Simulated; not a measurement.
One change: `[NH2][Ta]([NH2])([OH])=[S]` becomes `[NH2][Ta]([NH2])(=[S])[Cl]`.

PBE0-D4/def2-TZVP geometries, multiplicity 1. Each molecule was computed in one conformer, which needn't be the lowest.

Elements past krypton have def2 core potentials.

| property | `[NH2][Ta]([NH2])([OH])=[S]` |
| --- | --- |
| HOMO energy (B3LYP/def2-TZVPP) / eV | -6.99 |
| HOMO energy (PBE0/def2-TZVPP) / eV | -7.24 |
| HOMO–LUMO gap (PBE0/def2-TZVPP) / eV | 6.34 |
| size of the dipole moment (B3LYP/def2-TZVPP) / D | 3.31 |
| LUMO energy (PBE0/def2-TZVPP) / eV | -0.90 |
| size of the dipole moment (PBE/def2-TZVPP) / D | 3.26 |

Give the same properties after the change, and the shifts. (Best estimate.)

Computed: 
| property | `[NH2][Ta]([NH2])(=[S])[Cl]` | shift |
| --- | --- | --- |
| HOMO energy (B3LYP/def2-TZVPP) / eV | -7.23 | -0.24 |
| HOMO energy (PBE0/def2-TZVPP) / eV | -7.49 | -0.25 |
| HOMO–LUMO gap (PBE0/def2-TZVPP) / eV | 6.03 | -0.31 |
| size of the dipole moment (B3LYP/def2-TZVPP) / D | 4.43 | 1.12 |
| LUMO energy (PBE0/def2-TZVPP) / eV | -1.46 | -0.56 |
| size of the dipole moment (PBE/def2-TZVPP) / D | 4.38 | 1.12 |

With PBE0 the HOMO falls by 0.25 eV and the LUMO falls by 0.56 eV, so the gap narrows by about 0.31 eV. PBE moves the HOMO by -0.27 eV and ωB97M-V by -0.22 eV. The zero-point energy changes by -29.2 kJ/mol with -3 modes. Dipoles are sizes alone; their direction can turn.

B3LYP here is the variant with VWN-RPA as its local correlation; programs differ in this.

Wall times of runs on species here (9 to 10 atoms): PBE0-D4/def2-TZVPP single point (2 runs), 2.4 to 7 s each on 2 to 4 threads; PBE0-D4/def2-TZVP vibrational analysis (2 runs), 81 to 83 s each on 2 to 4 threads, plus one NVIDIA H100 GPU for one of the runs. The processor was AMD EPYC 7R13 (where recorded). Some hosts and some GPUs were shared with other jobs. The program was a development build.
